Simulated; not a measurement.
Computed with an electronic-structure code on PBE0-D4/def2-TZVP structures; ΔE is electronic, products minus reactants. CCSD(T)/CBS is the MP2 limit (def2-TZVPP, def2-QZVPP) plus CCSD(T) − MP2 in def2-TZVPP, frozen cores. This one scheme is used for every species. DFT in def2-TZVPP. One conformer a species, not always the lowest.

`O[SiH2]C[SiH2]O` + `N[SiH2]F` → `O[SiH2]N[SiH2]F` + `C[SiH2]O`  (ligand exchange at the Si–C bond)

`O[SiH2]C[SiH2]O`:

Cartesian coordinates in Å:
```
O 1.026 0.936 1.717
Si -0.226 -0.124 1.645
C -1.113 0.026 -0.001
Si -0.011 -0.292 -1.455
O 1.412 0.507 -1.123
H 1.518 0.999 0.889
H 0.227 -1.538 1.792
H -1.130 0.204 2.776
H -1.544 1.030 -0.079
H -1.942 -0.692 -0.029
H 0.253 -1.749 -1.613
H -0.577 0.214 -2.737
H 2.107 0.477 -1.782
```

`N[SiH2]F`:

```xyz
7

N    -0.111   -0.787   -0.683
Si    0.102    0.406    0.503
F    -0.213    1.901    0.013
H    -1.023   -1.122   -0.944
H     0.567   -0.940   -1.411
H     1.523    0.406    0.913
H    -0.844    0.136    1.608
```

`O[SiH2]N[SiH2]F`:

```xyz
11

O     0.512   -1.233    2.155
Si   -0.569   -0.575    1.108
N     0.111    0.669    0.121
Si    0.253    0.699   -1.580
F    -1.025    1.350   -2.291
H     1.289   -1.657    1.786
H    -1.092   -1.578    0.146
H    -1.625   -0.040    1.995
H     0.386    1.516    0.602
H     1.407    1.541   -1.967
H     0.351   -0.692   -2.073
```

`C[SiH2]O`:

Cartesian coordinates in Å:
```
C 1.024 0.572 -0.004
Si -0.461 -0.497 0.347
O -1.804 -0.010 -0.482
H 1.877 0.244 0.598
H 0.819 1.617 0.238
H 1.319 0.516 -1.055
H -0.841 -0.409 1.778
H -0.127 -1.912 0.012
H -1.806 -0.121 -1.433
```

```
       level  ΔE (kJ/mol)
   r2SCAN-D4        -49.2
HF/CBS(def2)        -67.2
```

Q: What does CCSD(T)/CBS give? (An estimate is asked.)

A: the program gave: -51.8 kJ/mol. The listed levels differ from it by 2.6, -15.4 kJ/mol.

Largest T1 diagnostic among the species: 0.012.

In def2-TZVPP, CCSD(T) changes the Hartree–Fock value by +13.7 kJ/mol (the triples alone add +1.9 kJ/mol) and MP2 changes it by +13.5 kJ/mol. The D4 term adds +4.7 kJ/mol with B3LYP and +2.5 kJ/mol with PBE0; it sums over pairs of atoms, weighted by their polarisabilities, and B3LYP, whose exchange is more repulsive, gets the larger term.

CCSD(T)/CBS has its own doubt, a few kJ/mol and more with outer-core shells, so smaller differences from it don't rank the levels.

B3LYP here is the variant with VWN-RPA as its local correlation; programs differ in this.

Wall-clock times of runs on species here (7 to 13 atoms): PBE0-D4/def2-TZVPP single point (4 runs), 1.8 to 12 s each on 2 to 4 threads, plus one NVIDIA H100 GPU for one of the runs; CCSD(T)/def2-QZVPP single point, 12 s on one NVIDIA H100 GPU, with 2 threads; PBE0-D4/def2-TZVP relaxation (4 runs), 12 to 42 s each on 2 to 4 threads, plus one NVIDIA H100 GPU for one of the runs; PBE0-D4/def2-TZVP vibrational analysis (3 runs), 43 s to 2.5 min each on 2 to 4 threads. They ran on AMD EPYC 7R13 or Arm Neoverse V1 (where recorded). Some hosts and some GPUs were shared, and the program was a development build.
